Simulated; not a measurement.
# Redistribution: C4H9Br + CH2ClF → C4H9Cl + CH2BrF

Gas-phase species: C4H9Br (1-bromobutane) `CCCCBr`, singlet; CH2ClF (chlorofluoromethane) `FCCl`, singlet; C4H9Cl (1-chlorobutane) `CCCCCl`, singlet; CH2BrF (bromofluoromethane) `FCBr`, singlet. The partners trade Br for Cl; both sit on C, so the bond types are kept.

Shapes, held fixed at every level: PBE0-D4/def2-TZVP. Flexible molecules stand in one conformer, not always the lowest. Programs: an electronic-structure code. The zero-point and thermal change to 298 K, harmonic and unscaled (PBE0-D4/def2-TZVP), is 0.0 kJ/mol.

(1) Estimate the reaction enthalpy at 298 K.

## Answers

(1) From tabulated heats of formation (Active Thermochemical Tables, CRC Handbook of Chemistry and Physics), ΔH(298 K) = +4.0 kJ/mol. All levels lie within 4 kJ/mol, near the uncertainty of the heats themselves, so they can't be ranked here. The heats of C4H9Br (1-bromobutane), C4H9Cl (1-chlorobutane) come from older tables and can be uncertain by 10 kJ/mol or more. Relativity is left out for Br. Outer-core shells of Br are correlated, in sets that cover them unevenly.

```json
{"level": "HF/def2-SVP", "kind": "Hartree–Fock", "ΔH (kJ/mol)": "+6.0", "computed − measured": "+2.0"}
{"level": "HF/def2-TZVPP", "kind": "Hartree–Fock", "ΔH (kJ/mol)": "+6.0", "computed − measured": "+2.0"}
{"level": "PBE-D4/def2-TZVPP", "kind": "GGA", "ΔH (kJ/mol)": "+4.5", "computed − measured": "+0.5"}
{"level": "B3LYP-D4/def2-TZVPP", "kind": "global hybrid", "ΔH (kJ/mol)": "+4.5", "computed − measured": "+0.5"}
{"level": "BHLYP-D4/def2-TZVPP", "kind": "global hybrid", "ΔH (kJ/mol)": "+5.8", "computed − measured": "+1.8"}
{"level": "r2SCAN0-D4/def2-TZVPP", "kind": "global hybrid", "ΔH (kJ/mol)": "+5.7", "computed − measured": "+1.7"}
{"level": "MP2/def2-SVP", "kind": "perturbation theory", "ΔH (kJ/mol)": "+7.6", "computed − measured": "+3.6"}
{"level": "CCSD(T)/def2-TZVPP", "kind": "coupled cluster or CI", "ΔH (kJ/mol)": "+7.2", "computed − measured": "+3.2"}
```

Time and hardware: 28 timed runs behind this (inputs of 5 to 14 atoms) took 0.35 s to 2.3 min of wall time each (median 2.8 s), on 2 to 4 threads of various AMD EPYC, Arm Neoverse and Intel Xeon processors (where recorded), plus one NVIDIA H100 GPU for 7 of the runs. Some hosts and some GPUs were shared with other jobs. The program was a development build.
